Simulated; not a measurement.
A geometry optimisation was started from the structure below. [CH4N]− (intended: bonds C1–N2, C1–H3, C1–H4, C1–H5, N2–H6), flat 2D drawing taken as the geometry.

```xyz
6

C      0.3816     0.0321     0.0000
N     -0.8039    -0.6524     0.0000
H      1.4024     0.6214     0.0000
H      0.9352    -0.9268     0.0000
H     -0.2108     1.0582     0.0000
H     -1.7045    -0.1325     0.0000
```
Charge -1, spin multiplicity 1.

Task: Where does a relaxation with PBE/def2-TZVPD, restricted take it?

Result: After 26 energy evaluations the energy has fallen by 395.5 kJ/mol and it ends as a complex of CH2N + H2 (closest contact N2···H6 1.8 Å, total charge -1). Against the intended bonding: No longer counted as bonds: C1–H5 (1.18 → 2.91 Å), N2–H6 (1.04 → 1.83 Å). Newly counted as bonds: H5–H6 (1.91 → 0.82 Å). The end point (Cs): minimum.

Final geometry:
```xyz
6

C      0.5526    -0.6581     0.0000
N     -0.6759    -0.8837     0.0001
H      1.0217     0.3971     0.0001
H      1.3734    -1.4516    -0.0002
H     -1.1363     1.7079    -0.0001
H     -1.1355     0.8884     0.0000
```

Another start of this set ends 49.8 kJ/mol lower at this level (the intended structure, bonds C1–N2, C1–H3, C1–H4, C1–H5, N2–H6; Cs). Which piece holds the charge is not read from the run. Bonds are judged by distance (1.2 times the sum of covalent radii, 1.32 for bridging hydrogen, 1.5 where pieces are held stiffly; atoms across a flat four-ring of two O, N, S or halogen bridges, and doubly bridged s-block atoms, are not joined).

The first relaxation and Hessian took roughly 70 core-seconds.
